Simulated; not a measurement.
Cost and result for the atomization energy of C₂H₇Al₂NO (13 atoms, 13 bonds).

Cartesian coordinates in Å:
```
Al -2.061 0.010 1.572
N -0.231 -0.045 1.273
C 0.422 -0.021 0.142
Al 2.190 -0.042 -0.967
C -0.244 0.061 -1.199
O 0.805 0.060 -2.107
H -3.008 0.101 0.326
H -2.439 -0.045 3.099
H 0.380 -0.103 2.083
H 3.050 1.292 -0.752
H 2.944 -1.451 -0.868
H -0.870 0.973 -1.264
H -0.938 -0.791 -1.339
```

The species carries charge 0 and has multiplicity 1. The bonds changed during the relaxation, so this is another structure than the one it started from. All single points use the PBE0-D4/def2-TZVP geometry. It is one conformer, not always the lowest. Program: an electronic-structure code. All runs use 4 threads of an Intel Xeon 6975P-C on a shared host. Times are those of one run each, without the atoms' runs, and a repeat can differ threefold. Electronic energies, without spin–orbit coupling; frozen cores. CCSD(T)/CBS adds CCSD(T) − MP2 in def2-TZVPP to the MP2 limit, and its time is that of the two runs behind it. T1 = 0.014. B3LYP takes the VWN-RPA correlation (the form of Gaussian; ORCA's B3LYP/G). HSE06 is the plane-wave form, built on full-range PBE exchange.

CCSD(T)/CBS is a level of theory with its own doubt, some kJ/mol a heavy atom from the limit and from the frozen cores, so smaller differences don't rank the functionals.

```json
{"level": "LDA (SPW92)/def2-TZVPP", "functions": "306", "wall time": "1.6 s", "atomization (kJ/mol)": "5138.7", "difference from CCSD(T)/CBS": "653.3", "per bond": "50.3"}
{"level": "BLYP-D4/def2-TZVPP", "functions": "306", "wall time": "1.9 s", "atomization (kJ/mol)": "4486.3", "difference from CCSD(T)/CBS": "0.9", "per bond": "0.1"}
{"level": "PBE-D4/def2-TZVPP (with forces)", "functions": "306", "wall time": "2.3 s", "atomization (kJ/mol)": "4560.7", "difference from CCSD(T)/CBS": "75.3", "per bond": "5.8"}
{"level": "BHLYP-D4/def2-TZVPP", "functions": "306", "wall time": "2.9 s", "atomization (kJ/mol)": "4351.3", "difference from CCSD(T)/CBS": "-134.1", "per bond": "-10.3"}
{"level": "HSE06-D4/def2-TZVPP", "functions": "306", "wall time": "3.3 s", "atomization (kJ/mol)": "4474.2", "difference from CCSD(T)/CBS": "-11.2", "per bond": "-0.9"}
{"level": "CAM-B3LYP-D4/def2-TZVPP", "functions": "306", "wall time": "3.6 s", "atomization (kJ/mol)": "4514.7", "difference from CCSD(T)/CBS": "29.3", "per bond": "2.3"}
{"level": "r2SCAN-D4/def2-TZVPP (with forces)", "functions": "306", "wall time": "3.9 s", "atomization (kJ/mol)": "4495.1", "difference from CCSD(T)/CBS": "9.7", "per bond": "0.7"}
{"level": "CCSD(T)/def2-SVP", "functions": "127", "wall time": "4 s", "atomization (kJ/mol)": "4226.9", "difference from CCSD(T)/CBS": "-258.5", "per bond": "-19.9"}
{"level": "B3LYP-D4/def2-TZVPP (with forces)", "functions": "306", "wall time": "4.5 s", "atomization (kJ/mol)": "4487.2", "difference from CCSD(T)/CBS": "1.8", "per bond": "0.1"}
{"level": "ωB97X-V/def2-TZVPP", "functions": "306", "wall time": "6 s", "atomization (kJ/mol)": "4514.2", "difference from CCSD(T)/CBS": "28.8", "per bond": "2.2"}
{"level": "MP2/def2-QZVPP", "functions": "578", "wall time": "23 s", "atomization (kJ/mol)": "4500.5", "difference from CCSD(T)/CBS": "15.1", "per bond": "1.2"}
{"level": "CCSD(T)/def2-TZVPP", "functions": "306", "wall time": "3.6 min", "atomization (kJ/mol)": "4354.3", "difference from CCSD(T)/CBS": "-131.1", "per bond": "-10.1"}
{"level": "CCSD(T)/CBS(def2)", "functions": "–", "wall time": "4 min", "atomization (kJ/mol)": "4485.4", "difference from CCSD(T)/CBS": "0.0", "per bond": "0.0"}
```

From BLYP to BHLYP (50 % exact exchange), in def2-TZVPP and without D4, the atomization energy moves by −107.2 kJ/mol: exact exchange takes away binding that semilocal exchange gives to molecules. At CCSD(T), def2-SVP lies −258.4 kJ/mol from the extrapolated value and def2-TZVPP −131.1 kJ/mol: correlation converges slowly with the basis, and small sets miss more of it in the bonded molecule than in its fragments. The D4 term adds +48.5 kJ/mol with B3LYP and +25.7 kJ/mol with PBE0; it sums over pairs of atoms, weighted by their polarisabilities, and B3LYP, whose exchange is more repulsive, gets the larger term.
